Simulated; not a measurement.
Reactions of C$_{2}$H$_{4}$FNOSi (`N#COC(F)[SiH3]`).

Gas-phase electronic energies from the program, PBE0-D4/def2-TZVP geometries. CCSD(T)/CBS adds triple-zeta CCSD(T) − MP2 to the extrapolated MP2 energy (def2 sets, frozen cores). This one scheme is used for every species. DFT in def2-TZVPP. Elements past krypton have def2 core potentials. For As, Br, Ga, Ge, In, Mg, Se outer-core shells are correlated without core-valence functions, which leaves a few kJ/mol of doubt a bond. Scalar relativity is left out up to krypton. Each species was taken in one conformer, which may not be the lowest. Close contacts that the SMILES don't draw, and that count in the energies: Ga···F 2.17 Å in `FC([SiH3])[O][GaH][Br]`.

```csv
reaction,PBE-D4 (kcal/mol),CCSD(T)/CBS(def2) (kcal/mol)
`N#COC(F)[SiH3]` + `[OH][InH][F]` → `N#C[O][InH][F]` + `OC(F)[SiH3]`,-11.3,-10.2
`N#COC(F)[SiH3]` + `[SH][GeH3]` → `N#C[S][GeH3]` + `OC(F)[SiH3]`,-15.4,-16.0
`N#COC(F)[SiH3]` + `BCCl` → `BC([SiH3])Cl` + `N#COCF`,-9.0,-8.9
`N#COC(F)[SiH3]` + `[OH][Mg][O][SiH3]` → `[SiH3][O][Mg][O][SiH3]` + `N#COCF`,-31.7,-36.7
`N#COC(F)[SiH3]` + `C=C[Si](O)(O)O` → `C=C[Si](O)(O)O[SiH3]` + `N#COCF`,-27.6,-31.5
`N#COC(F)[SiH3]` + HBr → `FC([SiH3])Br` + `N#CO`,-3.9,-3.1
`N#COC(F)[SiH3]` + `[CH3][AlH][Cl]` → `[CH3][Al]([SiH3])[Cl]` + `N#COCF`,-11.3,-8.8
`N#COC(F)[SiH3]` + `[OH][GaH][Br]` → `FC([SiH3])[O][GaH][Br]` + `N#CO`,-2.0,-1.8
`N#COC(F)[SiH3]` + `C1C[AsH]1` → `[SiH3]C1C[AsH]1` + `N#COCF`,-7.7,-9.0
`N#COC(F)[SiH3]` + `OC(O)=[Se]` → `OC(=[Se])O[SiH3]` + `N#COCF`,-23.5,-27.2
```

Largest T1 diagnostic: 0.017, for `N#C[O][InH][F]`.

Wall-clock times of runs on species here (2 to 15 atoms): PBE-D4/def2-TZVPP single point (24 runs), 0.55 to 8.5 s each on 2 to 4 threads, plus one NVIDIA H100 GPU for 2 of the runs; PBE0-D4/def2-TZVP vibrational analysis (17 runs), 3.5 s to 4.4 min each on 2 to 4 threads, plus one NVIDIA H100 GPU for one of the runs. They ran on various AMD EPYC, Arm Neoverse and Intel Xeon processors (where recorded). Some hosts and some GPUs were shared, and the program was a development build.
